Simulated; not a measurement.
Gas-phase electronic energies from the program, PBE0-D4/def2-TZVP geometries. CCSD(T)/CBS is the MP2 limit (def2-TZVPP, def2-QZVPP) plus CCSD(T) − MP2 in def2-TZVPP, frozen cores. This one scheme is used for every species. Functionals use def2-TZVPP. B3LYP here is the variant with VWN-RPA as its local correlation; programs differ in this. One conformer a species, not always the lowest.

`F[C@H]1C[C@@H]1[AlH2]` + `OCBF` → `OC[BH][AlH2]` + `F[C@H]1C[C@@H]1F`  (formal exchange of groups at the Al–C bond)

(1) Is it downhill or uphill in electronic energy at CCSD(T)/CBS, and by how much? (Best estimate.)

(2) What do these levels give: PBE-D4, B3LYP-D4, ωB97M-V, PBE0, B3LYP, SCS-MP2/def2-QZVPP? (An estimate is asked.)

Largest T1 diagnostic among the species: 0.012.

## Answers

(1) The program gave: Uphill: ΔE = +2.89 eV.

(2) Computed: PBE-D4 2.69, B3LYP-D4 2.81, ωB97M-V 2.86, PBE0 2.72, B3LYP 2.78, SCS-MP2/def2-QZVPP 2.98 eV.

From PBE to PBE0 (25 % exact exchange), in def2-TZVPP and without D4, ΔE moves by +0.05 eV. In def2-TZVPP, CCSD(T) changes the Hartree–Fock value by +0.08 eV (the triples alone add +0.02 eV) and MP2 changes it by +0.27 eV.

Wall-clock times of runs on species here: PBE0-D4/def2-TZVP vibrational analysis (3 runs), 46 s to 2.5 min each. They ran on 2 to 4 threads of AMD EPYC 7R13 or Arm Neoverse V2 (where recorded), plus one NVIDIA H100 GPU for one of the runs. Some shared hosts and GPUs; development build.
